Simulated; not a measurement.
Reactions of CH7Cl2GeNSi, SMILES `C[N]([SiH2]Cl)[GeH2][Cl]`.

Gas-phase electronic energies from the program, PBE0-D4/def2-TZVP geometries. CCSD(T)/CBS adds triple-zeta CCSD(T) − MP2 to the extrapolated MP2 energy (def2 sets, frozen cores). This one scheme is used for every species. Open shells (•) are unrestricted, without spin–orbit coupling. For Ge outer-core shells are correlated without core-valence functions, which leaves a few kJ/mol of doubt a bond. Scalar relativity is left out up to krypton. One conformer a species, not always the lowest.

Order these by ΔE at CCSD(T)/CBS, lowest first. (Estimate.)
A. `C[N]([SiH2]Cl)[GeH2][Cl]` → `[CH2]` (triplet) + `Cl[SiH2][NH][GeH2][Cl]`
B. `C[N]([SiH2]Cl)[GeH2][Cl]` + `O[SiH](F)S[SiH2]Cl` → `CO[SiH](F)S[SiH2]Cl` + `Cl[SiH2][NH][GeH2][Cl]`
C. `C[N]([SiH2]Cl)[GeH2][Cl]` + `NBO` → `NBO[SiH2]Cl` + `C[NH][GeH2][Cl]`
D. `C[N]([SiH2]Cl)[GeH2][Cl]` + H₂S → `[SH][GeH2][Cl]` + `CN[SiH2]Cl`
E. `C[N]([SiH2]Cl)[GeH2][Cl]` + `N[Si](F)(F)Cl` → `F[Si](F)(Cl)[NH][GeH2][Cl]` + `CN[SiH2]Cl`
F. `C[N]([SiH2]Cl)[GeH2][Cl]` → `[Cl][GeH]` + `CN[SiH2]Cl`
G. `C[N]([SiH2]Cl)[GeH2][Cl]` → `[Cl][GeH2]`• + `C[N][SiH2]Cl`•
H. `C[N]([SiH2]Cl)[GeH2][Cl]` + `CC[NH][GeH3]` → `CC[N]([GeH3])[SiH2]Cl` + `C[NH][GeH2][Cl]`

C (-0.35 eV), D (-0.24 eV), H (-0.09 eV), E (+0.01 eV), B (+0.20 eV), F (+1.42 eV), A (+4.13 eV), G (+4.27 eV).

Largest T1 diagnostic: 0.014, for `C[N][SiH2]Cl`•.

Wall-clock times of runs on species here: PBE0-D4/def2-TZVP vibrational analysis (12 runs), 1.9 s to 3.3 min each. They ran on 2 to 4 threads of various AMD EPYC, Arm Neoverse and Intel Xeon processors (where recorded), plus one NVIDIA H100 GPU for 2 of the runs. Some shared hosts and GPUs; development build.
